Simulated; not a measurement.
Computed with an electronic-structure code on PBE0-D4/def2-TZVP structures; ΔE is electronic, products minus reactants. CBS: MP2 limit from def2 TZ/QZ plus the TZ coupled-cluster correction, frozen cores. Functionals use def2-TZVPP. B3LYP here is the variant with VWN-RPA as its local correlation; programs differ in this. For Ge outer-core shells are correlated without core-valence functions, which leaves a few kJ/mol of doubt a bond. Scalar relativity is left out up to krypton. One conformer a species, not always the lowest.

Consider the redistribution: `BN([SiH3])[SiH2]C` + `[CH3][AlH][GeH3]` → `[SiH3][AlH][GeH3]` + `BN(C)[SiH2]C`.

`BN([SiH3])[SiH2]C`:

Cartesian coordinates in Å:
```
B -1.621 0.609 0.698
N -0.322 0.068 0.691
Si 0.161 -1.214 1.779
Si 0.835 0.714 -0.470
C 0.401 0.208 -2.206
H -1.891 1.496 -0.069
H -2.451 0.194 1.456
H 1.203 -0.729 2.721
H -1.028 -1.679 2.530
H 0.740 -2.338 0.995
H 0.876 2.193 -0.344
H 2.164 0.162 -0.085
H 0.385 -0.880 -2.301
H -0.584 0.592 -2.482
H 1.132 0.603 -2.916
```

`[CH3][AlH][GeH3]`:

Cartesian coordinates in Å:
```
C 1.364 0.751 1.160
Al -0.094 -0.482 0.757
Ge -1.201 -0.443 -1.463
H 1.014 1.787 1.099
H 1.794 0.598 2.152
H 2.167 0.659 0.421
H -0.609 -1.531 1.838
H -1.100 -1.805 -2.184
H -0.623 0.607 -2.434
H -2.711 -0.142 -1.347
```

`[SiH3][AlH][GeH3]`:

Z-matrix (Å, degrees):
```
Si
Al 1 2.458
H 1 1.490 2 114.0
H 1 1.492 2 110.2 3 121.2
H 1 1.492 2 110.1 3 -121.1
Ge 2 2.481 1 118.6 3 -179.2
H 2 1.590 1 121.3 3 0.9
H 6 1.541 2 114.4 1 179.8
H 6 1.543 2 111.0 1 58.6
H 6 1.543 2 111.0 1 -59.0
```

`BN(C)[SiH2]C`:

Cartesian coordinates in Å:
```
B -0.664 -0.883 -1.784
N 0.085 -0.536 -0.660
C 1.524 -0.319 -0.740
Si -0.645 -0.329 0.924
C -0.542 1.444 1.493
H -0.114 -1.009 -2.843
H -1.845 -1.049 -1.673
H 1.788 0.713 -0.487
H 1.873 -0.520 -1.753
H 2.061 -0.979 -0.050
H -2.053 -0.781 0.840
H 0.107 -1.189 1.883
H -0.993 1.548 2.483
H -1.075 2.105 0.805
H 0.494 1.785 1.563
```

| level | ΔE (kJ/mol) | difference from CCSD(T)/CBS |
| --- | --- | --- |
| LDA (SPW92) | 87.0 | -25.5 |
| B97M-V | 109.6 | -2.9 |
| B3LYP-D4 | 108.0 | -4.5 |
| r2SCAN0-D4 | 110.2 | -2.3 |
| BHLYP-D4 | 115.6 | 3.1 |
| BLYP | 99.2 | -13.3 |
| r2SCAN0 | 109.6 | -2.9 |
| HF/def2-TZVPP | 117.9 | 5.4 |
| MP2/def2-TZVPP | 122.1 | 9.6 |
| CCSD/def2-TZVPP | 109.8 | -2.7 |
| CCSD(T)/CBS | 112.5 | 0 |

Largest T1 diagnostic among the species: 0.013.

Leaving LDA and LC-ωPBE aside and taking each functional with its dispersion term where it has one, the values, not all of them listed here, spread over 28.2 kJ/mol, from PBE-D4 to ωB97M-V. From BLYP to BHLYP (50 % exact exchange), in def2-TZVPP and without D4, ΔE moves by +13.3 kJ/mol.

CCSD(T)/CBS has its own doubt, a few kJ/mol and more with outer-core shells, so smaller differences from it don't rank the levels.

Wall times of runs on species here (10 to 15 atoms): PBE-D4/def2-TZVPP single point (4 runs), 2.3 to 12 s each on 2 to 4 threads, plus one NVIDIA H100 GPU for one of the runs; LC-wPBE/def2-TZVPP single point (3 runs), 2.8 to 12 s each on 2 to 4 threads, plus one NVIDIA H100 GPU for one of the runs; wB97M-V/def2-TZVPP single point (4 runs), 4 to 41 s each on 2 to 4 threads, plus one NVIDIA H100 GPU for one of the runs; PBE0-D4/def2-TZVP vibrational analysis (4 runs), 90 s to 7.1 min each on 2 to 4 threads, plus one NVIDIA H100 GPU for one of the runs. They ran on various AMD EPYC, Arm Neoverse and Intel Xeon processors (where recorded). Some hosts and some GPUs were shared, so the times are rough. The program was a development build.
